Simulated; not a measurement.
(EtBe-mu-NH2)2 (C4H14Be2N2). Charge 0, multiplicity 1. Geometry PBE-D4/def2-SVP.

```xyz
22

Be   -1.343   -0.454   -0.591
Be    0.411   -0.927    0.773
C    -2.272    0.684   -1.475
C    -1.724    2.120   -1.306
C     1.796   -0.517    1.692
C     3.127   -0.388    0.932
N    -1.277   -0.853    1.082
N     0.156   -1.237   -0.898
H    -2.294    0.433   -2.561
H    -3.340    0.668   -1.153
H    -1.723    2.444   -0.241
H    -0.673    2.209   -1.658
H    -2.306    2.888   -1.864
H    -1.679   -1.784    1.278
H    -1.673   -0.232    1.799
H     1.907   -1.277    2.506
H     1.594    0.425    2.258
H     3.082    0.410    0.158
H     3.389   -1.326    0.396
H     3.995   -0.143    1.583
H     0.809   -0.898   -1.614
H     0.038   -2.245   -1.094
```

Q: Estimate the orbital energies around the gap (eV) with PBE-D4/def2-SVP, BLYP-D4/def2-TZVP, r2SCAN-D4/def2-TZVP, B97M-V/def2-TZVP, PBE0-D4/def2-TZVP.

A: 
| orbital | PBE-D4/def2-SVP | BLYP-D4/def2-TZVP | r2SCAN-D4/def2-TZVP | B97M-V/def2-TZVP | PBE0-D4/def2-TZVP |
| --- | --- | --- | --- | --- | --- |
| HOMO−5 | -7.73 | -7.65 | -8.08 | -8.20 | -9.25 |
| HOMO−4 | -7.50 | -7.47 | -7.87 | -7.98 | -8.99 |
| HOMO−3 | -7.27 | -7.30 | -7.67 | -7.78 | -8.75 |
| HOMO−2 | -7.01 | -6.97 | -7.37 | -7.49 | -8.50 |
| HOMO−1 | -5.59 | -5.56 | -5.89 | -5.96 | -6.97 |
| HOMO | -5.20 | -5.16 | -5.49 | -5.58 | -6.54 |
| LUMO | -0.74 | -1.07 | -0.47 | -1.00 | -0.43 |
| LUMO+1 | -0.44 | -0.56 | -0.27 | -0.45 | 0.20 |
| LUMO+2 | 0.43 | 0.15 | 0.67 | 0.21 | 0.71 |
| LUMO+3 | 0.64 | 0.20 | 0.91 | 0.40 | 1.01 |
| LUMO+4 | 1.44 | 0.76 | 1.37 | 0.94 | 1.53 |
| LUMO+5 | 1.48 | 0.93 | 1.70 | 1.14 | 1.72 |

Wall time of the runs with 22 atoms in the input: PBE-D4/def2-SVP single point, 2.4 s; BLYP-D4/def2-TZVP single point, 4.9 s; r2SCAN-D4/def2-TZVP single point, 8 s; PBE0-D4/def2-TZVP single point, 9 s; B97M-V/def2-TZVP single point, 21 s. They ran on 4 threads of Arm Neoverse V1. Launch command: `dft run in.yaml --threads 4 --pin off --events-out ev --progress --plain --max-ram 4787MiB`. Each time covers all that its run computed. The hosts were shared, and the program was a development build.
